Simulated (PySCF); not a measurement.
Bonds: Ge1-I2 2.552 Å, Ge1-C3 1.947 Å, Ge1-C7 1.947 Å, Ge1-C11 1.947 Å. C3 carries H4, H5, H6; C7 carries H8, H9, H10; C11 carries H12, H13, H14.

Geometry: PBE0-D3(BJ)/def2-SVP; GIAO absolute shieldings from PySCF 2.14.0 with density-fitted response routines, gas phase, scalar relativity only through the core potential, averaged over equivalent atoms.

At PBE0/pcSseg-1 (pcSseg-2 on Ge, def2-TZVP on I) (209 basis functions, 2 min wall time (110 s CPU) on 1 thread of an Intel Xeon, shared host):
```tsv
atoms	σ (ppm)
Ge1	1224.3
C3/C7/C11	176.3
H4/H5/H6/H8/H9/H10/H12/H13/H14	30.57
```

Question: What do these become at PBE/pcSseg-1 (pcSseg-2 on Ge, def2-TZVP on I)?

Answer: 
| atoms | σ at PBE/pcSseg-1 (pcSseg-2 on Ge, def2-TZVP on I) | change |
| --- | --- | --- |
| Ge1 | 1145.9 | -78.4 |
| C3/C7/C11 | 170.2 | -6.1 |
| H4/H5/H6/H8/H9/H10/H12/H13/H14 | 30.45 | -0.12 |

The largest change is at Ge1 (germanium bonded to 3 C, I). Cost: 209 basis functions, 2.3 min wall time (120 s CPU) on 1 thread of an Intel Xeon, shared host.

I is described by an effective core potential, so it has no shielding of its own here; spin–orbit effects on the atoms bonded to it, which can be large, are absent, and the values of these neighbours are rough. Relativistic effects, spin–orbit coupling among them, are left out; they matter for Ge and for the light atoms bonded to it.
